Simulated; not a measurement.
The numbers below are computed, except where a source is named.
Fm XCV, configuration [He] 2s2 2p2 (the NIST ground configuration).

Code: a radial shooting solver on a logarithmic mesh with Libxc functionals. Model: scalar-relativistic Kohn-Sham, r2SCAN, spin-polarised, spherical densities, finite nucleus; open shells are filled with parallel spins first (spin-orbit coupling, left out, can overturn this in heavy ions); meta-GGA in the generalised Kohn-Sham scheme; Fermi nuclear charge, rms radius 5.89 fm (estimated from 0.836 A^(1/3) + 0.57 fm).

Energy parts (eV):
total: -469152.73
kinetic: 644659.23
electron-nucleus: -1124402.27
Hartree: 14371.61
exchange-correlation: -3781.30

Orbitals (lengths in bohr, moments of r in powers of bohr; <r^-3> diverges for s and p1/2):
1s up: occ. 1; eigenvalue (eV) -155483.6
1s down: occ. 1; eigenvalue (eV) -155405.2
2s up: occ. 1; eigenvalue (eV) -39023.40
2s down: occ. 1; eigenvalue (eV) -38886.67
2p up: occ. 2; eigenvalue (eV) -33677.76; <r^-3> 73760
2p down: occ. 0; eigenvalue (eV) -33525.04; <r^-3> 73530

The highest occupied level is 2p up at -33678 eV. The electron density at the nucleus is 1.322e+07 e/bohr^3 (large components only). The spin density at the nucleus is -1332 e/bohr^3 (1s -5459, 2s 4128). For comparison, the ionisation energy in NIST's Atomic Spectra Database is 38400 eV (theoretical). In exact Kohn-Sham theory the highest level is minus the ionisation energy, but local and semilocal functionals leave it too shallow, through self-interaction and a potential that decays too fast; potentials with the right tail come closer. Spin moment in Bohr magnetons: 2. The density falls to 0.001 e/bohr^3 at r = 0.22 bohr. Summed over all electrons, <r^2> = 0.01140 bohr^2, which gives a Langevin (diamagnetic) susceptibility term of -0.00903 x 10^-6 cm^3/mol.

Timing: the calculation behind this needed 0.06 s of wall time on one thread (processor not recorded).
